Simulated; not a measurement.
The numbers below are computed, except where a source is named.
Species: Ds38+. Configuration: [Xe] 4f14 5d(3/2: 4, 5/2: 0).

Code: a radial shooting solver on a logarithmic mesh with Libxc functionals. Model: Dirac Kohn-Sham, BLYP, spin-unpolarised, spherical densities, finite nucleus; Fermi nuclear charge, rms radius 6.05 fm (estimated from 0.836 A^(1/3) + 0.57 fm).

Energy parts (hartree):
total: -44371.2113
kinetic: 62337.5004
electron-nucleus: -118439.7216
Hartree: 12356.1035
exchange-correlation: -625.0937

Orbitals (lengths in bohr, moments of r in powers of bohr; <r^-3> diverges for s and p1/2):
[
 {"orbital": "1s1/2", "occ.": "2", "eigenvalue (hartree)": "-6742.833", "<r^-3>": "-", "<r^2>": "0.0001504"},
 {"orbital": "2s1/2", "occ.": "2", "eigenvalue (hartree)": "-1395.024", "<r^-3>": "-", "<r^2>": "0.002141"},
 {"orbital": "2p1/2", "occ.": "2", "eigenvalue (hartree)": "-1359.898", "<r^-3>": "-", "<r^2>": "0.001388"},
 {"orbital": "2p3/2", "occ.": "4", "eigenvalue (hartree)": "-1000.235", "<r^-3>": "69110", "<r^2>": "0.002536"},
 {"orbital": "3s1/2", "occ.": "2", "eigenvalue (hartree)": "-405.4670", "<r^-3>": "-", "<r^2>": "0.01408"},
 {"orbital": "3p1/2", "occ.": "2", "eigenvalue (hartree)": "-388.2810", "<r^-3>": "-", "<r^2>": "0.01231"},
 {"orbital": "3p3/2", "occ.": "4", "eigenvalue (hartree)": "-301.4752", "<r^-3>": "18680", "<r^2>": "0.01824"},
 {"orbital": "3d3/2", "occ.": "4", "eigenvalue (hartree)": "-274.4287", "<r^-3>": "3381", "<r^2>": "0.01337"},
 {"orbital": "3d5/2", "occ.": "6", "eigenvalue (hartree)": "-259.2277", "<r^-3>": "2286", "<r^2>": "0.01488"},
 {"orbital": "4s1/2", "occ.": "2", "eigenvalue (hartree)": "-146.1156", "<r^-3>": "-", "<r^2>": "0.06275"},
 {"orbital": "4p1/2", "occ.": "2", "eigenvalue (hartree)": "-137.7469", "<r^-3>": "-", "<r^2>": "0.06085"},
 {"orbital": "4p3/2", "occ.": "4", "eigenvalue (hartree)": "-112.7802", "<r^-3>": "5542", "<r^2>": "0.08414"},
 {"orbital": "4d3/2", "occ.": "4", "eigenvalue (hartree)": "-99.70997", "<r^-3>": "983.6", "<r^2>": "0.07958"},
 {"orbital": "4d5/2", "occ.": "6", "eigenvalue (hartree)": "-95.54689", "<r^-3>": "642.9", "<r^2>": "0.08609"},
 {"orbital": "4f5/2", "occ.": "6", "eigenvalue (hartree)": "-78.51052", "<r^-3>": "176.0", "<r^2>": "0.07288"},
 {"orbital": "4f7/2", "occ.": "8", "eigenvalue (hartree)": "-77.26999", "<r^-3>": "160.2", "<r^2>": "0.07565"},
 {"orbital": "5s1/2", "occ.": "2", "eigenvalue (hartree)": "-67.49456", "<r^-3>": "-", "<r^2>": "0.2253"},
 {"orbital": "5p1/2", "occ.": "2", "eigenvalue (hartree)": "-63.65679", "<r^-3>": "-", "<r^2>": "0.2305"},
 {"orbital": "5p3/2", "occ.": "4", "eigenvalue (hartree)": "-55.46879", "<r^-3>": "1888", "<r^2>": "0.2988"},
 {"orbital": "5d3/2", "occ.": "4", "eigenvalue (hartree)": "-49.61582", "<r^-3>": "324.7", "<r^2>": "0.3147"},
 {"orbital": "5d5/2", "occ.": "0", "eigenvalue (hartree)": "-48.25252", "<r^-3>": "213.8", "<r^2>": "0.3335"}
]

The highest occupied level is 5d3/2 at -1350.1 eV. The electron density at the nucleus is 2.918e+07 e/bohr^3. Summed over all electrons, <r^2> = 6.113 bohr^2, which gives a Langevin (diamagnetic) susceptibility term of -4.84 x 10^-6 cm^3/mol.

The calculation behind this took 0.31 s on one thread (processor not recorded).
